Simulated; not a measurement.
A set of 12 reactions (group exchange), with CCSD(T)/CBS values in kJ/mol:

```tsv
reaction	ΔE
`CCCC#N` + `COC=O` → `COC(=O)CC#N` + `CC`	-4.0
`[AlH2][NH][SiH3]` + `FCCCCl` → `FC[SiH2][NH][AlH2]` + `CCCl`	-32.0
`F[CH2][SnH2][F]` + BH₃ → `[BH2][SnH2][CH2]F` + H–F	60.5
`CS[SiH2][SeH]` + `CC(C)BS` → `SB[SiH2][SeH]` + `CSC(C)C`	102.0
`O[SiH](O)[AlH2]` + `C=C(F)CF` → `C=C(F)[SiH](O)O` + `F[CH2][AlH2]`	-21.3
`BCC(B)O` + `C#COC(C)F` → `BC(F)OC#C` + `BCC(C)O`	20.2
`[F][GaH][CH2]S` + `CCC` → `CC(C)CS` + `[F][GaH2]`	28.3
`C[SiH2][Al]1[CH2][SiH2]1` + `BB` → `BB[SiH2]C` + `[CH2]1[AlH][SiH2]1`	19.0
`CB(S)CF` + `C=CCC[SiH3]` → `CB(S)C[SiH3]` + `C=CCCF`	-40.4
`C[SiH2][SiH]([AlH2])Cl` + SiH₄ → `[AlH2][SiH]([SiH3])Cl` + `C[SiH3]`	-0.5
`CO[Si](F)(Cl)Cl` + `N#CCC#N` → `N#C[Si](F)(Cl)Cl` + `COCC#N`	133.7
`[CH3][Al]([OH])[Se][GaH2]` + `CCN` → `C[CH](N)[GaH2]` + `[CH3][Al]([OH])[SeH]`	183.1
```

Gas-phase electronic energies from the program, PBE0-D4/def2-TZVP geometries. CBS: MP2 limit from def2 TZ/QZ plus the TZ coupled-cluster correction, frozen cores. This one scheme is used for every species. Functionals use def2-TZVPP. def2 core potentials past Kr. For Ga, Se, Sn outer-core shells are correlated without core-valence functions, which leaves a few kJ/mol of doubt a bond. Scalar relativity is left out up to krypton. One conformer a species, not always the lowest. Close contacts that the SMILES don't draw, and that count in the energies: Al···F 2.01 Å in `FC[SiH2][NH][AlH2]`; S···Ga 2.77 Å in `[F][GaH][CH2]S`; Ga···O 2.10 Å in `[CH3][Al]([OH])[Se][GaH2]`; Ga···N 2.54 Å in `C[CH](N)[GaH2]`.

(1) Give the mean, mean absolute and largest difference (level minus CCSD(T)/CBS, kJ/mol) for: ωB97X-V, ωB97M-V, B2PLYP, PBE, r2SCAN, PBE0, HF/def2-TZVPP, SCS-MP2/def2-TZVPP, CCSD/def2-TZVPP, CCSD(T)/def2-TZVPP, HF/def2-QZVPP, MP2/def2-QZVPP, SCS-MP2/def2-QZVPP, CCSD/CBS(def2). (An estimate is asked.)

The largest T1 diagnostic in the set is 0.015, for `COC=O` (customary mark 0.02).

CCSD(T)/CBS is a level of theory with its own doubt, and the functionals carry their triple-zeta basis error, so these figures describe this set and don't rank the functionals.

Answers

(1) The calculation gave: 
```
             level  mean  mean absolute  largest
           ωB97X-V   0.9            3.4     12.7
           ωB97M-V  -0.2            3.6      8.2
            B2PLYP   1.4            2.4     12.3
               PBE   0.2            5.8     15.1
            r2SCAN   1.1            3.7     10.0
              PBE0   1.9            3.5     14.1
     HF/def2-TZVPP   6.1            9.3     27.3
SCS-MP2/def2-TZVPP   1.2            3.0      7.1
   CCSD/def2-TZVPP   0.8            2.2      7.2
CCSD(T)/def2-TZVPP   0.1            2.3      5.0
     HF/def2-QZVPP   6.1            9.5     30.9
    MP2/def2-QZVPP   0.7            2.3      6.0
SCS-MP2/def2-QZVPP   1.1            2.9      9.4
    CCSD/CBS(def2)   0.7            1.2      3.5
```

Wall times of runs on species here (2 to 15 atoms): PBE0-D4/def2-TZVPP single point (48 runs), 0.15 to 17 s each on 2 to 4 threads, plus one NVIDIA H100 GPU for 3 of the runs; CCSD(T)/def2-QZVPP single point (6 runs), 0.75 s to 4.8 min each on 2 threads, plus one NVIDIA H100 GPU for 2 of the runs; MP2/def2-QZVPP single point (41 runs), 3.2 to 61 s each on 2 to 4 threads, plus one NVIDIA H100 GPU for 4 of the runs; PBE0-D4/def2-TZVP vibrational analysis (34 runs), 1.2 s to 5.5 min each on 2 to 4 threads, plus one NVIDIA H100 GPU for 3 of the runs. They ran on various AMD EPYC, Arm Neoverse and Intel Xeon processors (where recorded). Some hosts and some GPUs were shared, so the times are rough. The program was a development build.
